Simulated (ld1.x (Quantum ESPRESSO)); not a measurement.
# Pb: PAW pseudisation with Wu–Cohen, scalar-relativistic reference atom.

- Element: lead
- Generator: ld1.x (Quantum ESPRESSO) 7.5
- Type: PAW
- Functional: Wu–Cohen
- Relativity: scalar-relativistic
- Frozen core: [Xe] 4f14
- Valence charge: 14
- Reference configuration: 5d10 6s2 6p2
- Partial waves: 6s (bound): rcut 1.60, rcutus 2.15 bohr; 6s channel at 2.85 Ry: rcut 1.60, rcutus 2.15 bohr; 6p (bound): rcut 2.05, rcutus 2.75 bohr; 6p channel at 1.3 Ry: rcut 2.05, rcutus 2.75 bohr; 5d (bound): rcut 1.30, rcutus 1.75 bohr; 5d channel at 0.05 Ry: rcut 1.30, rcutus 1.75 bohr
- Local potential: all-electron potential smoothed inside 1.50 bohr (lloc = -1)
- Core correction: Bessel-smoothed model core inside 0.80 bohr
- Augmentation charge: BESSEL, radius 1.05 bohr

All-electron outer shells of the reference configuration (Wu–Cohen, scalar-relativistic, ld1.x):

```
shell  level (eV)  outermost node (bohr)  outermost maximum (bohr)
   4f     -132.91                      –                      0.35
   5p      -85.79                   0.49                      0.88
   5d      -21.12                   0.52                      1.07
   6s      -12.10                   1.01                      1.95
   6p       -3.50                   1.18                      2.63
```

Calculated quality:

* Cutoffs needed: 40 Ry and 60 Ry (the cutoffs (Ry, on a coarse ladder) from which the occupation-weighted sum of valence levels, in a spherical-Bessel basis at the reference potential, stays within 10 and 1 mRy of its value at 400 Ry)
* Ghost test: ghost states, extra bound levels that the all-electron valence spectrum of the same l lacks: s at -173.6 eV, p at -34.9 eV, d at -18.9 eV; a true bound ghost makes a file unfit for plane-wave use (spherical-Bessel basis up to 400 Ry, 20 bohr box)
* Configuration tests: test run stopped at test 1 of 7 (negative rho)
* Lowest eigenvalue of the overlap operator: 0.31 (p channel)

Generation and tests took about 1.9 s on one core of a shared server CPU.
